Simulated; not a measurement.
Program: an electronic-structure code. Geometries: PBE0-D4/def2-TZVP. ΔE: electronic, gas phase. CCSD(T)/CBS adds triple-zeta CCSD(T) − MP2 to the extrapolated MP2 energy (def2 sets, frozen cores). This one scheme is used for every species. One conformer a species, not always the lowest.

`CO[SiH](F)Cl` + `O[SiH3]` → `F[SiH](Cl)O[SiH3]` + CH₃OH  (ligand exchange at the Si–O bond)

```csv
species,CCSD(T)/CBS(def2) energy (Eh)
`CO[SiH](F)Cl`,-964.44325
`O[SiH3]`,-366.69042
`F[SiH](Cl)O[SiH3]`,-1215.52253
CH₃OH,-115.61712
```

Question: Work out ΔE.

Answer: ΔE = (-1215.52253) + (-115.61712) − (-964.44325) − (-366.69042) = -0.00598 Eh = -15.7 kJ/mol.

Question: What do rigid-rotor, harmonic-oscillator terms from PBE0-D4/def2-TZVP frequencies (298.15 K, 1 bar) make of the CCSD(T)/CBS value? (An estimate is asked.)

Answer: Computed: ΔZPE = +1.1 kJ/mol, ΔH = -14.0 kJ/mol, ΔS = 14 J/(mol·K), ΔG = -18.1 kJ/mol. Modes under 50 cm⁻¹ make the entropy rough.

Largest T1 diagnostic among the species: 0.011.

In def2-TZVPP, CCSD(T) changes the Hartree–Fock value by +5.5 kJ/mol (the triples alone add +1.3 kJ/mol) and MP2 changes it by +6.8 kJ/mol. Leaving LDA and LC-ωPBE aside and taking each functional with its dispersion term where it has one, the values, not all of them listed here, spread over 7.5 kJ/mol, from BHLYP-D4 to revPBE-D4.

Wall times of runs on species here (6 to 9 atoms): revPBE-D4/def2-TZVPP single point (4 runs), 0.8 to 1.9 s each; PBE0-D4/def2-TZVP vibrational analysis (4 runs), 22 s to 1.8 min each. They ran on 2 to 4 threads of Arm Neoverse V2 or Intel Xeon 6975P-C (where recorded). Some hosts were shared, so the times are rough. The program was a development build.
